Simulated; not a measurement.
One change: `OB(Cl)CF` becomes `CB(Cl)CF`.

PBE0-D4/def2-TZVP geometries, multiplicity 1. Each molecule was computed in one conformer, which needn't be the lowest.

| property | `OB(Cl)CF` |
| --- | --- |
| LUMO energy (PBE0/def2-TZVPP) / eV | -0.22 |
| LUMO energy (B3LYP/def2-TZVPP) / eV | -0.46 |
| size of the dipole moment (B3LYP/def2-TZVPP) / D | 3.42 |
| HOMO energy (PBE/def2-TZVPP) / eV | -7.33 |
| size of the dipole moment (ωB97M-V/def2-TZVPP) / D | 3.44 |
| HOMO–LUMO gap (PBE/def2-TZVPP) / eV | 6.10 |

Question: Give the same properties after the change, and the shifts. (Best estimate.)

Answer: the program gave:
```
                                          property  `CB(Cl)CF`  shift
                LUMO energy (PBE0/def2-TZVPP) / eV       -1.05  -0.83
               LUMO energy (B3LYP/def2-TZVPP) / eV       -1.26  -0.80
  size of the dipole moment (B3LYP/def2-TZVPP) / D        0.42  -3.00
                 HOMO energy (PBE/def2-TZVPP) / eV       -7.02   0.31
size of the dipole moment (ωB97M-V/def2-TZVPP) / D        0.41  -3.03
               HOMO–LUMO gap (PBE/def2-TZVPP) / eV        4.99  -1.11
```

With PBE0 the HOMO rises by 0.36 eV and the LUMO falls by 0.83 eV, so the gap narrows by about 1.19 eV. PBE moves the HOMO by 0.31 eV and ωB97M-V by 0.36 eV. The zero-point energy changes by 55.1 kJ/mol with +6 modes. Dipoles are sizes alone; their direction can turn.

B3LYP here is the variant with VWN-RPA as its local correlation; programs differ in this.

Positive LUMOs are unbound, so they and the gaps depend on the basis.

Wall times of runs on species here (8 to 10 atoms): PBE0-D4/def2-TZVPP single point (2 runs), 2.1 to 3 s each; B97M-V/def2-TZVPP single point (2 runs), 5.5 to 10 s each; wB97M-V/def2-TZVPP single point (2 runs), 7 to 12 s each; PBE0-D4/def2-TZVP relaxation (2 runs), 34 to 60 s each; PBE0-D4/def2-TZVP vibrational analysis (2 runs), 1.8 to 2 min each. They ran on 2 to 4 threads of Arm Neoverse V2 or Intel Xeon Platinum 8488C. The hosts were shared with other jobs. The program was a development build.
